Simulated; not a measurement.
Isolated molecules relaxed with PBE0-D4/def2-TZVP; ΔE leaves out vibrations. CCSD(T)/CBS is the MP2 limit (def2-TZVPP, def2-QZVPP) plus CCSD(T) − MP2 in def2-TZVPP, frozen cores. DFT in def2-TZVPP. HSE06 is defined as in plane-wave codes. def2 core potentials past Kr. For Sn outer-core shells are correlated without core-valence functions, which leaves a few kJ/mol of doubt a bond. Each species was taken in one conformer, which may not be the lowest.

`[CH3][Sn]([F])([F])[SH]` + `C=C(F)F` → `[F][Sn]([F])([F])[SH]` + `C=C(C)F`  (formal exchange of groups at the Sn–C bond)

(1) Is it downhill or uphill in electronic energy at CCSD(T)/CBS, and by how much? (An estimate is asked.)

(2) What do these levels give: B2PLYP, HSE06, BHLYP, HF/def2-SVP, MP2/def2-SVP, MP2/CBS(def2)? (Estimate.)

Largest T1 diagnostic among the species: 0.015.

Answers

(1) The program gave: Downhill: ΔE = -80.0 kJ/mol.

(2) The program gave: B2PLYP -76.6, HSE06 -66.3, BHLYP -75.7, HF/def2-SVP -61.3, MP2/def2-SVP -76.1, MP2/CBS(def2) -82.3 kJ/mol.

Leaving LDA and LC-ωPBE aside and taking each functional with its dispersion term where it has one, the values, not all of them listed here, spread over 15.6 kJ/mol, from B97M-V to HSE06-D4. LDA lies +12.3 kJ/mol from PBE without D4. In def2-TZVPP, CCSD(T) changes the Hartree–Fock value by +7.4 kJ/mol (the triples alone add +0.2 kJ/mol) and MP2 changes it by +5.1 kJ/mol. At CCSD(T), def2-SVP lies +10.0 kJ/mol from the extrapolated value and def2-TZVPP +8.3 kJ/mol.

Wall times of runs on species here (6 to 9 atoms): LC-wPBE/def2-TZVPP single point, 1.3 s on 4 threads; HSE06-D4/def2-TZVPP single point (3 runs), 2.5 to 3.8 s each on 2 to 4 threads; MP2/def2-QZVPP single point (4 runs), 8.5 to 19 s each on 2 to 4 threads; PBE0-D4/def2-TZVP vibrational analysis (4 runs), 53 s to 2.4 min each on 2 to 4 threads. The processor was Arm Neoverse V1 (where recorded). Some hosts were shared, so the times are rough. The program was a development build.
